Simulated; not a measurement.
Trial structure: Mo2O3, start arrangement: planar ring, atoms in the order O-O-O-Mo-Mo.

```xyz
5

O      1.7391     0.0000     0.0000
O      0.5374     1.6540     0.0000
O     -1.4070     1.0222     0.0000
Mo    -1.4070    -1.0222     0.0000
Mo     0.5374    -1.6540     0.0000
```
Charge 0, spin multiplicity 1.

Problem. Where does a relaxation with PBE0-D3(BJ)/def2-TZVP with def2 ECPs, restricted as run take it?

Solution. After 8 energy evaluations the energy has fallen by 105.5 kcal/mol and the atoms rearrange to a network that is planar, 5 bonds (2 Mo with 2 neighbours, 3 O with 2 neighbours). Against the start: Newly counted as bonds: O1–O2 (2.04 → 1.42 Å), O2–O3 (2.04 → 1.42 Å). The end point (C2v): saddle of order 2, 211i, 118i cm⁻¹. The lowest imaginary mode moves mainly O2, O1, O3. The symmetry of the start probably held the run here.
Followed downhill from there, the structure relaxes by a further 2.13 kcal/mol and now the bonds are those of the previous point: three-dimensional, 5 bonds (2 Mo with 2 neighbours, 3 O with 2 neighbours) (now against before: another conformation, Mo–O–O–O torsions 44° against 0°). The end point (Cs): first-order saddle, 75i cm⁻¹. The lowest imaginary mode moves mainly O1, O3.
Displaced along the imaginary mode, the structure relaxes by a further 0.06 kcal/mol and now the bonds are those of the previous point: three-dimensional, 5 bonds (2 Mo with 2 neighbours, 3 O with 2 neighbours) (now against before: another conformation or arrangement). The end point (C1): minimum.

Final geometry:
```xyz
5

O      1.2186     0.2661     0.3802
O      0.4680     1.2395    -0.2550
O     -0.9081     0.9390    -0.0038
Mo    -1.3360    -0.9140    -0.0825
Mo     0.5454    -1.5268     0.0335
```

Another start of this set ends 155.3 kcal/mol lower at this level (three-dimensional, 5 bonds (1 Mo with 2 neighbours, 1 Mo with 3 neighbours, 1 O with 1 neighbour, 2 O with 2 neighbours); C1). Spin–orbit coupling is left out, which matters for heavy atoms. The multiplicity was held at 1; other spin states were not compared, and one may lie lower. Bonds are judged by distance (1.2 times the sum of covalent radii, 1.32 for bridging hydrogen, 1.5 where pieces are held stiffly; atoms across a flat four-ring of two O, N, S or halogen bridges, and doubly bridged s-block atoms, are not joined).
